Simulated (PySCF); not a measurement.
# How exact exchange moves a shielding

Molecule: SMILES C(=O)N[SiH2][GeH3], CH$_{7}$GeNOSi.

Cartesian coordinates in Å; atom numbers follow the order of the lines, from 1:
```xyz
12

O    -0.9708    1.4894    0.8463
C    -1.7690    0.6958    0.4031
N    -1.4492   -0.4477   -0.2640
Si    0.2149   -1.0009   -0.5987
Ge    1.8110    0.5080    0.3069
H    -2.8696    0.8488    0.5119
H    -2.2428   -1.0000   -0.5732
H     0.3552   -1.1402   -2.0818
H     0.3543   -2.3718   -0.0159
H     1.6989    0.5761    1.8349
H     1.7076    1.8971   -0.3322
H     3.1994   -0.0829   -0.0457
```

GIAO shieldings (ppm, equivalent atoms averaged) in PySCF 2.14.0 with density-fitted response routines on the PBE0-D3(BJ)/def2-SVP geometry, basis pcSseg-1, gas phase, non-relativistic:

| functional | exact exchange (%) | σ(N3) | σ(Si4) | σ(Ge5) |
| --- | --- | --- | --- | --- |
| BLYP | 0 | 134.5 | 378.5 | 1578.9 |
| BP86 | 0 | 140.0 | 388.8 | 1599.0 |
| PBE | 0 | 140.4 | 390.8 | 1606.0 |
| B3LYP | 20 | 140.8 | 390.2 | 1622.0 |
| PBE0 | 25 | 147.8 | 404.5 | 1657.1 |
| mPW1PW91 | 25 | 146.7 | 402.1 | 1647.9 |
| HF | 100 | 164.5 | 439.9 | 1780.4 |

Q: Fit each shielding as a line in the percentage of exact exchange.

A: σ(N3) = 138.5 + 0.26 x (rms 2.4 ppm); σ(Si4) = 386.1 + 0.54 x (rms 4.8 ppm); σ(Ge5) = 1596.3 + 1.87 x (rms 10.5 ppm). The functionals also differ in their semilocal parts, which the line can't hold; Hartree–Fock has no correlation at all.

Q: What does the line predict for BHandHLYP (50 %), and what does the run give?

A: σ(N3): 151.5 predicted, 149.6 computed; σ(Si4): 413.1 predicted, 407.8 computed; σ(Ge5): 1689.8 predicted, 1683.9 computed ppm.

Run times: 8 timed runs behind this (inputs of 12 atoms) took 8.1 to 19 s of wall time each (median 15 s), on one thread of Arm Neoverse V2. For example: HF/pcSseg-1 NMR shielding, 8.1 s; BHandHLYP/pcSseg-1 NMR shielding, 15 s; B3LYP/pcSseg-1 NMR shielding, 15 s; PBE0/pcSseg-1 NMR shielding, 15 s; BLYP/pcSseg-1 NMR shielding, 19 s; BP86/pcSseg-1 NMR shielding, 19 s. The times give a sense of scale, and aren't a controlled comparison. The hosts were shared with other jobs, which can slow a run.
